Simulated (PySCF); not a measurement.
The third ionisation energy along the 6p block

All values are computed (PySCF 2.14, energy differences of UHF-based or UKS calculations, no spin-orbit coupling). Values in eV. The last column holds reference values (NIST; (s) semi-empirical, (t) theoretical, else measured). Unmarked ones compare directly (S terms, centres of terms, or small fine structure); those marked * lie between the lowest fine-structure levels and include a spin-orbit shift.

| element | configurations | MP2 (valence) | SCS-MP2 (valence) | CCSD (valence) | CCSD(T) (valence) | PBE0 | r2SCAN | reference |
| --- | --- | --- | --- | --- | --- | --- | --- | --- |
| Tl (aug-cc-pVTZ-PP with ECP60MDF, ECP) | [Xe] 4f14 5d10 6s1 → [Xe] 4f14 5d10 | n/a | n/a | n/a | n/a | 29.954 | 30.120 | 29.852 |
| Pb (aug-cc-pVTZ-PP with ECP60MDF, ECP) | [Xe] 4f14 5d10 6s2 → [Xe] 4f14 5d10 6s1 | 30.323 | 30.434 | 30.508 | 30.508 | 31.754 | 31.847 | 31.937 |
| Bi (aug-cc-pVTZ-PP with ECP60MDF, ECP) | [Xe] 4f14 5d10 6s2 6p1 → [Xe] 4f14 5d10 6s2 | 23.237 | 23.227 | 23.292 | 23.302 | 23.660 | 23.727 | 25.571 * |
| Po (aug-cc-pVTZ-PP with ECP60MDF, ECP) | [Xe] 4f14 5d10 6s2 6p2 → [Xe] 4f14 5d10 6s2 6p1 | 25.877 | 25.821 | 25.915 | 25.927 | 26.185 | 26.274 | 27.3 ± 0.7 (s) * |
| At (aug-cc-pVTZ-PP with ECP60MDF, ECP) | [Xe] 4f14 5d10 6s2 6p3 → [Xe] 4f14 5d10 6s2 6p2 | 28.591 | 28.483 | 28.599 | 28.616 | 28.743 | 28.881 | 26.58 ± 0.05 (s) * |
| Rn (aug-cc-pVTZ-PP with ECP60MDF, ECP) | [Xe] 4f14 5d10 6s2 6p4 → [Xe] 4f14 5d10 6s2 6p3 | 28.137 | 28.199 | 28.262 | 28.282 | 28.670 | 28.596 | 29.4 ± 1 (s) * |

For Po, At, Rn a determinant mixes LS terms or the coupling is close to jj, so these rows are model values.

"Valence" correlates the outer s and p shells and, in groups 3 to 12 and the f block, the outer d or f shell, open or full, or the next shell where the ion has no valence electron left; the wider scheme adds the next inner shell.
